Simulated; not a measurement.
The numbers below are computed, except where a source is named.
Exchange energies: the exact (Fock) value of the Kohn-Sham orbitals and density-functional approximations, in hartree. Species: Hf4+ [Xe] 4f14; Rg [Rn] 5f14 6d10 7s1; P [Ne] 3s2 3p3; La46+ [Ne] 3s1. Code: a radial shooting solver on a logarithmic mesh with Libxc functionals. Model: non-relativistic Kohn-Sham, PBE, spin-polarised, spherical densities, point nucleus. Every spin shell is full or empty, so the densities are truly spherical. Functionals are evaluated on that one density, not self-consistently.

functional      Hf4+        Rg         P     La46+
exact       -288.282  -586.915  -22.6052  -97.1637
LDA          -277.21   -567.58   -20.780   -89.539
PBE          -287.78   -584.85   -22.487   -96.376
PBEsol       -283.35   -577.55   -21.809   -93.692
revPBE       -288.06   -585.22   -22.584   -96.806
RPBE         -288.17   -585.37   -22.619   -96.920
OPTX         -293.89   -600.07   -22.612   -97.275
WC           -286.89   -583.60   -22.241   -95.468
AM05         -277.86   -568.41   -21.013   -90.532
SOGGA        -283.33   -577.52   -21.799   -93.640
TPSS         -287.62   -583.85   -22.661   -97.092
r2SCAN       -288.20   -585.33   -22.615   -97.048
TASK         -283.13   -577.42   -21.933   -94.589
MVS          -288.83   -586.95   -22.563   -96.766

Run times: 4 timed runs behind this took 0.09 to 0.35 s of wall time each, on one thread (processor not recorded).
